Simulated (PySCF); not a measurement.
Numbering as in the mapped SMILES `[CH3:1][SiH:2]([CH3:3])[n:4]1[n:5][cH:6][c:7]([SiH3:8])[n:9]1`. Hydrogens are named by the atom that carries them.

PySCF 2.14.0 with density-fitted response routines calculation with PBE0-D3(BJ)/def2-SVP geometry and NMR shieldings at B97-2/pcSseg-1/GIAO; equivalent nuclei averaged, single conformer, isolated molecule, no relativistic terms.

Task: Predict the 2D correlation tables (HSQC, COSY, HMBC).

Result: 

HSQC (one-bond C–H):
```tsv
δH	δC
7.89 (H(C6))	145.8 (C6)
0.74 (H(C1)/H(C3))	-2.4 (C1/C3)
```

COSY cross peaks (H two or three bonds apart, from the bond graph; peaks can be absent where the dihedral angle is near 90°):
```tsv
δH	δH
5.11 (H(Si2))	0.74 (H(C1)/H(C3))
```

HMBC (two and three bonds, from the bond graph; two-bond peaks within aromatic rings are usually weak or absent):
```tsv
δH	δC
7.89 (H(C6))	137.4 (C7)
5.11 (H(Si2))	-2.4 (C1/C3)
4.43 (H(Si8))	145.8 (C6), 137.4 (C7)
0.74 (H(C1)/H(C3))	-2.4 (C1/C3)
```

Scale: ¹H (31.38 ppm), ¹³C (183.69 ppm) vs TMS (reference shieldings calculated alike).

Shifts are as computed. Against solution values, carbons near 30 ppm lie about +1 ppm off and those near 130 ppm about +2 ppm (rms about the fit 1.9 ppm; single classes can miss by 10 ppm). Of 1328 compounds with measured shifts, 309 miss one by over three times the rms of a fit or turn the order of signals round; such compounds aren't used in these exercises. Signals without a measured value on file couldn't be tested in this way.

Cost: the B97-2/pcSseg-1 NMR shielding run behind this (20 atoms in its input) took 38 s on one thread of Arm Neoverse V1, with a peak memory of 0.97 GiB. The host was shared with other jobs.
